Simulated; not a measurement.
Starting geometry of a relaxation: Cd(Et) (intended: SMILES C[CH2][Cd]), torsions set: Cd1-C2-C3-H6 = 90 deg.

```xyz
8

Cd     1.0393     1.9307     1.3433
C      0.6943    -0.2413     0.2036
C     -0.7047    -0.0915    -0.3620
H      0.7507    -1.0549     0.9304
H      1.4371    -0.3804    -0.5855
H     -0.6764     0.3372    -1.3693
H     -1.3175     0.5549     0.2760
H     -1.2226    -1.0548    -0.4366
```
Charge 0, spin multiplicity 2.

**Question.** Describe the outcome of relaxing it with PBE0-D3(BJ)/def2-TZVP with def2 ECPs, unrestricted.

**Answer.** After 9 energy evaluations the energy has fallen by 4.00 kcal/mol and the intended bonds are there. The end point (Cs): minimum. The set torsions now read 60°.

Final geometry:
```xyz
8

Cd     1.3405     1.8516     1.0884
C      0.6263    -0.1931     0.2534
C     -0.7389    -0.1039    -0.3791
H      0.6690    -0.8342     1.1344
H      1.4244    -0.4547    -0.4421
H     -0.7582     0.5941    -1.2196
H     -1.5022     0.2192     0.3331
H     -1.0607    -1.0791    -0.7686
```

At the end point <S²> = 0.76. Spin–orbit coupling is left out, which matters for heavy atoms. The multiplicity was held at 2; other spin states were not compared, and one may lie lower. Bonds are judged by distance (1.2 times the sum of covalent radii, 1.32 for bridging hydrogen, 1.5 where pieces are held stiffly; atoms across a flat four-ring of two O, N, S or halogen bridges, and doubly bridged s-block atoms, are not joined).
